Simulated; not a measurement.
Reactions of C2H6Ge (`C=[CH][GeH3]`).

Program: an electronic-structure code. Geometries: PBE0-D4/def2-TZVP. ΔE: electronic, gas phase. CCSD(T)/CBS adds triple-zeta CCSD(T) − MP2 to the extrapolated MP2 energy (def2 sets, frozen cores). This one scheme is used for every species, atoms too. Open shells (•) are unrestricted, without spin–orbit coupling. Spin–orbit coupling would lower the free atoms: a little for C; clearly for Ge. def2 core potentials past Kr. Bonds to Ge, Te are less sure, by a few kJ/mol each and by 10 to 20 or more in all where they break to atoms, as the def2 sets lack core-valence functions. Scalar relativity is left out up to krypton. Each species was taken in one conformer, which may not be the lowest.

Order these by ΔE at CCSD(T)/CBS, lowest first. (Best estimate.)
A. `C=[CH][GeH3]` → ethylene + `[GeH2]`
B. `C=[CH][GeH3]` + `[AlH2][CH2][SiH3]` → `C=[CH][AlH][CH2][SiH3]` + GeH₄
C. `C=[CH][GeH3]` + `[SiH3]S` → `[SiH3][S][GeH3]` + ethylene
D. `C=[CH][GeH3]` + H₂S → `[SH][GeH3]` + ethylene
E. `C=[CH][GeH3]` + `OC=S` → `C=CC(O)=S` + GeH₄
F. `C=[CH][GeH3]` → `C[CH2][GeH]`
G. `C=[CH][GeH3]` + `OC[TeH]` → `OC[Te][GeH3]` + ethylene
H. `C=[CH][GeH3]` → 2 C• + Ge• + 6 H•

G (-0.80 eV), C (-0.66 eV), D (-0.56 eV), E (-0.36 eV), B (-0.25 eV), F (+0.25 eV), A (+1.63 eV), H (+32.28 eV).

Largest T1 diagnostic: 0.018, for `C=CC(O)=S`.

Wall times of runs on species here (3 to 14 atoms): PBE0-D4/def2-TZVP relaxation (15 runs), 0.6 to 74 s each; PBE0-D4/def2-TZVP vibrational analysis (13 runs), 2.9 s to 3.2 min each. They ran on 2 to 4 threads of various AMD EPYC, Arm Neoverse and Intel Xeon processors (where recorded). Some hosts were shared, and the program was a development build.
